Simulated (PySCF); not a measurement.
Ga2(mu-H)2(F)4 (F₄Ga₂H₂), SMILES [GaH]([F])[F].[F][GaH][F] (of the two monomers; the molecule is their bridged dimer), neutral, multiplicity 1.

Geometry optimised at TPSSh-D3(BJ)/def2-SVP. The isomer is the one that the SMILES or the coordinates give; other isomers of the formula were not compared.

These are TDDFT-PBE/def2-SVPD in PySCF values and carry that method's errors.

Vertical excitations. The molecule is in vacuum. State labels are in the subgroup C2h.

Q: Estimate the UV-visible absorptions. (An estimate is asked for; the answer gives what the named calculation found.)

A: 
```csv
state,symmetry,energy (eV),λ (nm),f,main pairs
S1,Bu,7.11,174,0.119,HOMO→LUMO 88 %
S2,Ag,7.21,172,0.000,HOMO−1→LUMO 93 %
S3,Bg,7.28,170,0.000,"HOMO−2→LUMO 51 %, HOMO→LUMO+1 48 %"
S4,Bg,7.30,170,0.000,"HOMO→LUMO+1 51 %, HOMO−2→LUMO 48 %"
S5,Au,7.43,167,0.005,HOMO−3→LUMO 87 %
S6,Au,7.51,165,0.024,HOMO−1→LUMO+1 86 %
S7,Bu,7.65,162,0.032,"HOMO−4→LUMO 59 %, HOMO−2→LUMO+1 30 %"
S8,Bu,7.79,159,0.018,"HOMO−2→LUMO+1 63 %, HOMO−4→LUMO 21 %, HOMO−1→LUMO+2 10 %"
S9,Ag,7.81,159,0.000,"HOMO→LUMO+2 62 %, HOMO−5→LUMO 34 %"
S10,Ag,7.87,157,0.000,HOMO−3→LUMO+1 88 %
T1,Bu,6.55,189,0,HOMO→LUMO 92 %
T2,Ag,6.83,182,0,HOMO−1→LUMO 85 %
T3,Bg,7.07,175,0,HOMO→LUMO+1 97 %
T4,Bg,7.13,174,0,HOMO−2→LUMO 99 %
```
Triplets are in the Tamm–Dancoff approximation, which puts them higher than full response would, so one can lie above its singlet here.
